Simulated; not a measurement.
Consider the substitution at a C–C bond: `N=C[CH2][SnH3]` + `NBO` → `N=COBN` + `[CH3][SnH3]`.

Computed with an electronic-structure code on PBE0-D4/def2-TZVP structures; ΔE is electronic, products minus reactants. CBS: MP2 limit from def2 TZ/QZ plus the TZ coupled-cluster correction, frozen cores. This one scheme is used for every species. DFT in def2-TZVPP. def2 core potentials past Kr. For Sn outer-core shells are correlated without core-valence functions, which leaves a few kJ/mol of doubt a bond. Each species was taken in one conformer, which may not be the lowest.

Task: Is it downhill or uphill in electronic energy at CCSD(T)/CBS, and by how much? (An estimate is asked.)

Result: the program gave: Nearly level: ΔE = +2.2 kJ/mol.

Task: What do these levels give: r2SCAN-D4, PBE0-D4, ωB97X-V, ωB97M-V, B2PLYP, PBE, r2SCAN, MP2/def2-TZVPP, SCS-MP2/def2-TZVPP, CCSD/def2-TZVPP, HF/def2-QZVPP, MP2/CBS(def2)? (Estimate.)

Result: the program gave: r2SCAN-D4 -6.4, PBE0-D4 -3.9, ωB97X-V -6.6, ωB97M-V -4.6, B2PLYP -3.8, PBE -5.2, r2SCAN -6.5, MP2/def2-TZVPP 3.9, SCS-MP2/def2-TZVPP 2.6, CCSD/def2-TZVPP 0.3, HF/def2-QZVPP -6.8, MP2/CBS(def2) 6.6 kJ/mol.

Largest T1 diagnostic among the species: 0.014.

In def2-TZVPP, CCSD(T) changes the Hartree–Fock value by +6.6 kJ/mol (the triples alone add −0.8 kJ/mol) and MP2 changes it by +10.9 kJ/mol.

Wall-clock times of runs on species here (7 to 11 atoms): PBE0-D4/def2-TZVPP single point (4 runs), 0.95 to 3.4 s each; wB97X-V/def2-TZVPP single point (4 runs), 2.4 to 11 s each; PBE0-D4/def2-TZVP relaxation (4 runs), 4.8 to 41 s each; CCSD(T)/def2-TZVPP single point (4 runs), 12 s to 2.9 min each. They ran on 2 to 4 threads of Arm Neoverse V1 (where recorded). Some hosts were shared, and the program was a development build.
